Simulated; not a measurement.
Cu(AsH3)(OMe) (CH₆AsCuO). Charge 0, multiplicity 1. Geometry r2SCAN-D4/def2-SVP, basis def2-TZVP.

```csv
run,HOMO (eV),LUMO (eV)
A,-9.14,1.89
B,-5.86,-0.58
C,-8.07,1.29
D,-4.44,-1.48
E,-5.29,-1.07
F,-4.62,-1.30
```

HSE06 is defined as in plane-wave codes, on full-range PBE exchange.

**Question.** The runs used HF, HSE06, PBE, r2SCAN, r2SCAN0, ωB97X-V. Estimate which is which.

**Answer.** A HF (100 % exact exchange); B r2SCAN0 (25 % exact exchange); C ωB97X-V (range-separated); D PBE (0 % exact exchange); E HSE06 (range-separated); F r2SCAN (0 % exact exchange). Exact exchange lowers occupied and raises empty levels; among semilocal functionals meta-GGAs tend to open the gap a little, and such runs are hard to tell apart. The gap grows from 2.96 eV (PBE) to 11.02 eV (HF).

Run times: 6 timed runs behind this (inputs of 10 atoms) took 3.6 to 14 s of wall time each (median 7 s), on 4 threads of Arm Neoverse N1. The hosts were shared, and the program was a development build.
